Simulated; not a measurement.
`[SiH3]CC=S` + `OC(O)=S` → `OC(=S)O[SiH3]` + `CC=S`  (ligand exchange at the Si–C bond)

Program: an electronic-structure code. Geometries: PBE0-D4/def2-TZVP. ΔE: electronic, gas phase. CBS: MP2 limit from def2 TZ/QZ plus the TZ coupled-cluster correction, frozen cores. DFT in def2-TZVPP. Each species was taken in one conformer, which may not be the lowest.

```csv
level,ΔE (kJ/mol)
PBE0-D4,-84.9
B2PLYP,-95.4
r2SCAN,-89.3
PBE0,-85.0
HF/def2-TZVPP,-107.7
MP2/def2-TZVPP,-94.4
SCS-MP2/def2-QZVPP,-98.5
CCSD/CBS(def2),-96.6
```

(1) What does CCSD(T)/CBS give? (Best estimate.)

Largest T1 diagnostic among the species: 0.016.

Results:

(1) The program gave: -94.9 kJ/mol. The listed levels differ from it by 10.0, -0.5, 5.6, 9.9, -12.8, 0.5, -3.6, -1.7 kJ/mol.

From PBE to PBE0 (25 % exact exchange), in def2-TZVPP and without D4, ΔE moves by −4.4 kJ/mol. In def2-TZVPP, CCSD(T) changes the Hartree–Fock value by +13.4 kJ/mol (the triples alone add +1.6 kJ/mol) and MP2 changes it by +13.3 kJ/mol.

CCSD(T)/CBS has its own doubt, a few kJ/mol and more with outer-core shells, so smaller differences from it don't rank the levels.

Wall times of runs on species here (6 to 10 atoms): PBE0-D4/def2-TZVPP single point (4 runs), 1 to 4.8 s each; CCSD(T)/def2-TZVPP single point (4 runs), 10 s to 2 min each. They ran on 2 to 4 threads of Arm Neoverse V1 or Intel Xeon Platinum 8581C. The hosts were shared, so the times are rough. The program was a development build.
